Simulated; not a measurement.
Removal energies from the protactinium ion Pa6+, [Hg] 6p5, by Delta-SCF beside the eigenvalue of the level emptied. Calculated with a radial shooting solver on a logarithmic mesh with Libxc functionals: non-relativistic Kohn-Sham, PBE, spin-polarised, spherical densities, point nucleus. Open shells are filled with parallel spins first.

\begin{tabular}{lrrr}
removed from & final configuration & Delta-SCF (eV) & -eigenvalue (eV) \\ \hline
6p & [Hg] 6p4 & 86.444 & 80.392 \\
6s & [Xe] 4f14 5d10 6s1 6p5 & 102.24 & 95.729 \\
5d & [Xe] 4f14 5d9 6s2 6p5 & 180.12 & 169.59 \\
5p & [Kr] 4d10 4f14 5s2 5p5 5d10 6s2 6p5 & 264.95 & 253.60 \\
\end{tabular}

Timing: 5 timed runs behind this took 0.17 to 0.18 s of wall time each (median 0.18 s), on one thread (processor not recorded).
